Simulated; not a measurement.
A set of 12 reactions (ligand exchange), with CCSD(T)/CBS values in kJ/mol:

| reaction | ΔE |
| --- | --- |
| `O=CO[SiH2][SiH3]` + `BNC` → `BN(C)[SiH2][SiH3]` + `O=CO` | 42.1 |
| `F[BH][GaH][F]` + `OC(F)(F)F` → `FBOC(F)(F)F` + `[F][GaH2]` | -153.4 |
| `FCC[SiH3]` + `OPS` → `OP([SiH3])S` + `CCF` | -20.0 |
| `O=C=[N][AlH2]` + `C=N` → `C=[N][AlH2]` + `N=C=O` | 70.6 |
| `F[BH][GeH2][F]` + HI → `[F][GeH2][I]` + `BF` | -104.0 |
| `[F][InH2]` + CH₃OH → `C[O][InH2]` + H–F | 36.0 |
| `O[SiH](F)[AlH2]` + `[SH][GeH3]` → `O[SiH](F)[S][GeH3]` + `[AlH3]` | -88.7 |
| `BN1[SiH2]C1F` + `S[CH2][GeH3]` → `BS[CH2][GeH3]` + `FC1N[SiH2]1` | 23.9 |
| `NBO[SiH3]` + `[OH][Al]([F])[SH]` → `[F][Al]([SH])[O][SiH3]` + `NBO` | -20.8 |
| `CN(C)[Si]Br` + HBr → `Br[Si]Br` + `CNC` | 0.0 |
| `[CH3][InH][SH]` + HCl → `[CH3][InH][Cl]` + H₂S | -33.2 |
| `[SiH3]/C=C\[SiH2]Cl` + `[OH][In]([SH])[Br]` → `[SiH3][O][In]([SH])[Br]` + `C=C[SiH2]Cl` | -114.0 |

Program: an electronic-structure code. Geometries: PBE0-D4/def2-TZVP. ΔE: electronic, gas phase. CCSD(T)/CBS adds triple-zeta CCSD(T) − MP2 to the extrapolated MP2 energy (def2 sets, frozen cores). This one scheme is used for every species. Functionals use def2-TZVPP. B3LYP here is the variant with VWN-RPA as its local correlation; programs differ in this. Elements past krypton have def2 core potentials. For Br, Ga, Ge, I, In outer-core shells are correlated without core-valence functions, which leaves a few kJ/mol of doubt a bond. Scalar relativity is left out up to krypton. One conformer a species, not always the lowest.

(1) Give the mean, mean absolute and largest difference (level minus CCSD(T)/CBS, kJ/mol) for: PBE-D4, r2SCAN-D4, B3LYP-D4, ωB97M-V, r2SCAN, B3LYP, HF/def2-TZVPP, MP2/def2-TZVPP, CCSD(T)/def2-TZVPP, HF/def2-QZVPP, MP2/def2-QZVPP, HF/CBS(def2), MP2/CBS(def2), CCSD/CBS(def2). (Best estimate.)

The largest T1 diagnostic in the set is 0.018, for `N=C=O` (customary mark 0.02).

CCSD(T)/CBS is a level of theory with its own doubt, and the functionals carry their triple-zeta basis error, so these figures describe this set and don't rank the functionals.

Answers

(1) Computed: 
```
             level  mean  mean absolute  largest
            PBE-D4   1.6            9.2     22.4
         r2SCAN-D4  -1.0            4.2     -9.5
          B3LYP-D4   0.2            3.7      8.6
           ωB97M-V  -0.1            3.2      9.7
            r2SCAN  -0.9            4.4      9.9
             B3LYP   1.4            6.0     14.7
     HF/def2-TZVPP  -1.8           14.5    -28.1
    MP2/def2-TZVPP  -1.8            4.1    -10.3
CCSD(T)/def2-TZVPP   1.0            2.3      5.5
     HF/def2-QZVPP  -1.9           15.3    -30.2
    MP2/def2-QZVPP  -2.5            3.8    -11.2
      HF/CBS(def2)  -2.0           15.4    -30.5
     MP2/CBS(def2)  -2.8            3.5    -12.9
    CCSD/CBS(def2)   0.3            2.2     -4.2
```

Wall-clock times of runs on species here (2 to 15 atoms): PBE-D4/def2-TZVPP single point (48 runs), 0.2 to 5.5 s each on 2 to 4 threads; B3LYP-D4/def2-TZVPP single point (48 runs), 0.25 to 12 s each on 2 to 4 threads; B97M-V/def2-TZVPP single point (43 runs), 0.45 to 16 s each on 2 to 4 threads; CCSD(T)/def2-QZVPP single point (16 runs), 0.75 s to 8 min each on 2 threads, plus one NVIDIA H100 GPU for 4 of the runs; PBE0-D4/def2-TZVP relaxation (48 runs), 0.6 to 71 s each on 2 to 4 threads, plus one NVIDIA H100 GPU for 2 of the runs; PBE0-D4/def2-TZVP vibrational analysis (43 runs), 1.2 s to 4.5 min each on 2 to 4 threads. They ran on various AMD EPYC, Arm Neoverse and Intel Xeon processors (where recorded). Some hosts and some GPUs were shared, so the times are rough. The program was a development build.
